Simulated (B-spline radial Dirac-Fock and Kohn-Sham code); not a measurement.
Model: ΔSCF Dirac-Fock with Breit, self-energy and vacuum polarisation, finite nucleus, configuration average. Program: an atomic code on a B-spline grid. Free atoms and ions in their tabulated ground configurations, energies from the vacuum level.

Q: Order these levels by binding energy, lowest first.
A. Hs³⁺ 6d
B. Ds 6p3/2
C. Md 6p1/2
D. Mo⁺ 4p3/2
E. Rf 6p3/2
F. Rb²⁺ 4p

A: E (33.79 eV), A (38.49 eV), F (39.10 eV), C (42.44 eV), D (51.66 eV), B (53.58 eV).

Values without a named source are computed, but for edge energies of neutral atoms, which are taken from tables.
